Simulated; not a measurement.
```xyz
10

C    -1.485    0.631    1.935
O    -0.256   -0.009    1.739
Au    0.525   -0.279   -0.019
P     1.452   -0.614   -1.930
F     2.798    0.080   -2.241
F     1.819   -2.058   -2.342
F     0.650   -0.186   -3.180
H    -1.486    1.672    1.582
H    -2.321    0.113    1.445
H    -1.695    0.649    3.011
```

Charge 0, multiplicity 1. Au takes the def2 core potential.

Task: List the ωB97M-V/def2-TZVPP orbital energies in eV (the Gaussian-basis code of the program). (Best estimate.)

Result: Computed: Occupied: -2111.22, -679.88, -679.86, -679.86, -524.96, -281.90, -188.17, -136.85, -136.85, -136.71, -118.41, -69.01, -68.40, -68.39, -39.89, -38.44, -38.41, -29.45, -23.04, -20.79, -19.73, -19.71, -19.29, -17.71, -17.71, -16.61, -16.59, -16.36, -16.10, -14.55, -14.49, -13.98, -13.16, -12.54, -12.53, -12.52, -11.40, -9.51, -9.11. Lowest empty: 0.28, 0.40, 1.99, 2.44, 3.07, 3.17, 3.81, 5.04.

Wall times of runs on this molecule (10 atoms): B97M-V/def2-TZVPP single point, 13 s; wB97M-V/def2-TZVPP single point, 15 s. They ran on 4 threads of Arm Neoverse V2. The hosts were shared with other jobs. The program was a development build.
